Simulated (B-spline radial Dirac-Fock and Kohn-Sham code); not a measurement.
ΔSCF core binding energies without Breit or QED terms, calculated with an atomic code on a B-spline grid.

A sound run for the Th atom, configuration [Rn] 6d2 7s2: The ground state converged in 12 iterations, with total energy -26510.48837 Ha, virial ratio 1.82738 and highest orbital energy -5.70 eV. ΔSCF binding energies: K (1s) 110332.2 eV, L3 (2p3/2) 16362.4 eV, M5 (3d5/2) 3347.8 eV.

A second run, with one unsound setting: The ground state converged in 14 iterations, with total energy -33524.50061 Ha, virial ratio 1.31076 and highest orbital energy -2.40 eV. ΔSCF binding energies: K (1s) 95984.8 eV, L3 (2p3/2) 20692.0 eV, M5 (3d5/2) 2826.9 eV.

```
iter   energy (Ha)        error
   1   -32926.26057502  2.75e+01
   2   -32644.90382789  7.44e+00
   3   -33471.61486659  2.09e+00
   4   -33511.17506142  1.14e+00
   5   -33515.70513812  5.79e-01
   6   -33522.05039984  3.96e-01
   7   -33524.42648740  4.32e-02
   8   -33524.49001385  1.52e-02
   9   -33524.50044463  2.37e-03
  14   -33524.50060964  5.35e-07
```

Task: Which fault fits the second run best?
A. tolerance below the noise
B. speed of light below Z
C. functional not served
D. box too small

Result: B. The input had c_factor = 0.3563: c_factor makes c so small that Zα exceeds 1, so any numbers that come out have no meaning.
